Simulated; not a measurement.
Task: The mean radii <r> (bohr) of the occupied orbitals of an atom or ion are listed with their occupations. Method: Dirac Kohn-Sham, PBE, spin-unpolarised, spherical densities, finite nucleus; Fermi nuclear charge, rms radius of each element as measured or else 0.836 A^(1/3) + 0.57 fm; computed with a radial shooting solver on a logarithmic mesh with Libxc functionals.

orbital  occ.      <r>
1s1/2       2  0.01434
2s1/2       2  0.05946
2p1/2       2  0.04833
2p3/2       4  0.05815
3s1/2       2   0.1547
3p1/2       2   0.1455
3p3/2       4   0.1632
3d3/2       4   0.1410
3d5/2       6   0.1463
4s1/2       2   0.3376
4p1/2       2   0.3365
4p3/2       4   0.3724
4d3/2       4   0.3710
4d5/2       6   0.3819
4f5/2       6   0.3761
4f7/2       8   0.3816
5s1/2       2   0.7151
5p1/2       2   0.7479
5p3/2       4   0.8278
5d3/2       4   0.9442
5d5/2       6   0.9737
6s1/2       2    1.592
6p1/2       2    1.778
6p3/2       4    1.984

Name the element and its charge. Open shells, if any, fill j = l - 1/2 first.

Result: Z = 89, actinium, charge +3: Ac3+ in [Rn]. The 1s radius gives Z: for a bare nucleus <r> = (2 gamma + 1)/(2Z) with gamma = sqrt(1 - (Z/c)^2), 0.01416 bohr for Z = 89, and screening makes it slightly larger (0.01434 here). The occupations add up to 86, and the charge is Z minus that.

Run time: the run behind this took 0.15 s (wall time) on one thread (processor not recorded).
